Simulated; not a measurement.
Species: the roentgenium ion Rg5+. Configuration: [Rn] 5f14 6d(3/2: 4, 5/2: 1) 7p(1/2: 1, 3/2: 0) (not the ground configuration). Method: Dirac Kohn-Sham, PBE, spin-unpolarised, spherical densities, finite nucleus; Fermi nuclear charge, rms radius 6.05 fm (estimated from 0.836 A^(1/3) + 0.57 fm); computed with a radial shooting solver on a logarithmic mesh with Libxc functionals.

Normalised radial functions P(r) = r R(r) (large component), r in bohr:

```
   r/bohr * 5f7/2, o 6p3/2 (the largest magnitude, 1.28, reaches the edge; | marks zero, & curves that meet)
0.0009829                             &
 0.001343                             &
 0.001834                             &
 0.002506                             &
 0.003424                             *o
 0.004677                             *o
  0.00639                             *o
  0.00873                             * o
  0.01193                             *  o
  0.01629                             *   o
  0.02226                             *    o
  0.03017                             *   o
  0.04121                             |*o
   0.0563                           o |  *
  0.07692                       o     |     *
   0.1051                        o    |         *
   0.1436                             |o             *
   0.1961                             |        o     *
   0.2679                             |    o *
    0.366                    *o       |
   0.5001     *           o           |
   0.6832  *                          |  o
   0.9333         *                   |                   o
    1.265                   *         |                     o
    1.728                          *  |            o
    2.361                            *|   o
    3.225                             *o
    4.406                             &
    6.019                             &
    8.223                             &
```

5f7/2: eigenvalue -125.42 eV, 1 radial node at r = 0.309 bohr, <r> = 0.737 bohr, 90 % of the charge inside 1.11 bohr. 6p3/2: eigenvalue -111.58 eV, 4 radial nodes at r = 0.0491, 0.136, 0.303, 0.652 bohr, <r> = 1.23 bohr, 90 % of the charge inside 1.74 bohr.

The calculation behind this took 0.26 s (wall time) on one thread (processor not recorded).
